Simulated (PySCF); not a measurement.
Predicted microwave data (PySCF, PBE0-D3(BJ)/def2-SVP geometry optimisation, gas phase) for one isomer of C4H7B:

* Rotational constants: A = 8389, B = 4765, C = 3537 MHz
* Dipole components: |μa| = 0.76 D, |μb| = 0.80 D, |μc| = 0.40 D
* Inertial defect: -23.43 u·Å²
* κ: -0.49

Question: Which candidate fits, each taken in the one conformer that was computed?
A. `[BH2:1][C@@H:2]1[CH2:3][C:4]1=[CH2:5]` with H–B1–C2–C3 -176° and 8°
B. `[BH2:1]/[CH:2]=[CH:3]/[CH:4]=[CH2:5]` with C2–C3–C4–C5 -179°
C. `[BH2:1]/[CH:2]=[CH:3]\[CH:4]=[CH2:5]` with C2–C3–C4–C5 180°
D. `[BH2:1][C@H:2]1[CH:3]=[CH:4][CH2:5]1` with H–B1–C2–C3 38° and -148°
E. `CBC#CC`
F. `[BH2:1][C@H:2]1[C@H:3]2[CH2:4][C@@H:5]12` with H–B1–C2–C3 147° and -34°

Answer: A. It is B[C@@H]1CC1=C, an asymmetric top, point group C1. The candidates at the same level (rigid rotor, commonest isotopes):

```json
{"SMILES": "B[C@H]1[C@H]2C[C@@H]12", "A (MHz)": "10839", "B (MHz)": "4835", "C (MHz)": "4304", "μa (D)": "1.33", "μb (D)": "0.97", "μc (D)": "0.00", "Δ (u·Å²)": "-33.73", "point group": "Cs", "rotor": "asymmetric top"}
{"SMILES": "B/C=C\\C=C", "A (MHz)": "16392", "B (MHz)": "2789", "C (MHz)": "2384", "μa (D)": "1.82", "μb (D)": "0.75", "μc (D)": "0.00", "Δ (u·Å²)": "0.00", "point group": "Cs", "rotor": "near-prolate asymmetric top"}
{"SMILES": "B[C@@H]1CC1=C", "A (MHz)": "8389", "B (MHz)": "4765", "C (MHz)": "3537", "μa (D)": "0.76", "μb (D)": "0.80", "μc (D)": "0.40", "Δ (u·Å²)": "-23.43", "point group": "C1", "rotor": "asymmetric top"}
{"SMILES": "CBC#CC", "A (MHz)": "25876", "B (MHz)": "1913", "C (MHz)": "1821", "μa (D)": "1.39", "μb (D)": "0.82", "μc (D)": "0.01", "Δ (u·Å²)": "-6.25", "point group": "near Cs", "rotor": "near-prolate asymmetric top"}
{"SMILES": "B[C@H]1C=CC1", "A (MHz)": "10881", "B (MHz)": "4719", "C (MHz)": "3636", "μa (D)": "0.46", "μb (D)": "0.13", "μc (D)": "0.39", "Δ (u·Å²)": "-14.55", "point group": "–", "rotor": "asymmetric top"}
{"SMILES": "B/C=C/C=C", "A (MHz)": "28382", "B (MHz)": "2299", "C (MHz)": "2127", "μa (D)": "2.35", "μb (D)": "0.23", "μc (D)": "0.00", "Δ (u·Å²)": "-0.01", "point group": "–", "rotor": "near-prolate asymmetric top"}
```

`B[C@H]1[C@H]2C[C@@H]12` has A 29 % too high; `B/C=C\C=C` has A 95 % too high; `CBC#CC` has A 208 % too high; `B/C=C/C=C` has A 238 % too high; `B[C@H]1C=CC1` has A 30 % too high. No structure here is proved a minimum.

Time and hardware: 6 timed runs behind this (PBE0-D3(BJ)/def2-SVP geometry optimisation; inputs of 12 atoms) took 21 to 57 s of wall time each (median 32 s), on one thread of various Arm Neoverse processors (where recorded). Some hosts were shared, so the times are rough.
